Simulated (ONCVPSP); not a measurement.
# Np ONCV: all-electron and pseudo phase curves

Np, optimised norm-conserving Vanderbilt (ONCV), made with ONCVPSP 4.0.1 (PBEsol, scalar-relativistic). Core [Xe] 4f14 5d10, reference 5f4 6s2 6p6 6d1 7s2. Waves: 6s+7s: rc 2.20 bohr, ncon 4, nbas 9, qcut 5.2 1/bohr, 2 projectors; 6p: rc 3.58 bohr, ncon 3, nbas 6, qcut 5 1/bohr, 1 projector; 6d: rc 4.00 bohr, ncon 4, nbas 9, qcut 4.1 1/bohr, 1 projector; 5f: rc 1.55 bohr, ncon 4, nbas 8, qcut 11.5 1/bohr, 3 projectors, debl 3.2 Ha. Local part: polynomial inside 1.25 bohr (lpopt 5, dvloc0 -1 Ha). Core correction: Teter function, fcfact 3.25, rcfact 1.1.

The phase is arctan(r·R′/R) of the radial function R(r), unwrapped; energies in Ha, scanned from -3 to 5 Ha. A pole is an energy at which the radial function vanishes at the test radius. The pseudo phase is shifted by a multiple of π to meet the all-electron one at the reference energy, and phase errors are pseudo minus all-electron; the curves can meet again beyond the range given. Levels narrower than the energy grid can be missing from the lists of poles. Where the grid stepped over a known ghost or core level, its pole and its step of π were put in at the level’s energy.

| channel | radius (bohr) | reference energy (Ha) | poles, all-electron | poles, pseudo | unbroken range about the reference energy with phases within 0.05 rad | phase error 1 Ha above the reference energy (rad) |
| --- | --- | --- | --- | --- | --- | --- |
| s | 2.24 | -0.16 | -1.54, 4.15 | -1.54, 3.96 | the whole range | -0.003 |
| p | 3.63 | -0.88 | -0.86, 1.04, 3.78 | -2.57, -0.86, 0.96, 3.28 | -2.6 to 0.0 | -0.061 |
| d | 4.07 | -0.08 | 0.05, 1.44, 3.69 | 0.05, 0.18, 1.52, 3.82 | below 0.1 | -3.103 |
| f | 1.57 | -0.16 | 0.97 | 0.97 | the whole range | -0.000 |

Note: ghosts flagged at negative energy: s at -168.0 eV, p at -69.9 eV; GHOST(+) flagged for d at 4.3 eV. A true bound ghost makes a file unfit for plane-wave use.

Phases in the f channel:

```csv
E (Ha),all-electron,pseudo
-2.98,1.185,1.185
-2.76,1.158,1.158
-2.54,1.126,1.126
-2.32,1.086,1.086
-2.10,1.035,1.035
-1.88,0.968,0.968
-1.66,0.875,0.875
-1.44,0.740,0.740
-1.22,0.535,0.535
-1.00,0.221,0.221
-0.78,-0.205,-0.205
-0.56,-0.632,-0.632
-0.34,-0.949,-0.949
-0.12,-1.157,-1.157
0.10,-1.295,-1.295
0.32,-1.393,-1.393
0.54,-1.466,-1.466
0.76,-1.524,-1.524
0.98,-1.572,-1.572
1.20,-1.614,-1.614
1.42,-1.653,-1.653
1.64,-1.689,-1.689
1.86,-1.725,-1.725
2.08,-1.762,-1.762
2.30,-1.802,-1.802
2.52,-1.846,-1.846
2.74,-1.896,-1.896
2.96,-1.957,-1.957
3.18,-2.032,-2.032
3.40,-2.129,-2.129
3.62,-2.260,-2.260
3.84,-2.442,-2.441
4.06,-2.694,-2.694
4.28,-3.020,-3.020
4.50,-3.374,-3.373
4.72,-3.681,-3.681
4.94,-3.911,-3.911
```

The phases are scanned on a grid, which can step over a narrow ghost, so a range of agreement may be shorter than given.

The ONCVPSP run behind this took 5 s of wall time on one thread (processor not recorded).
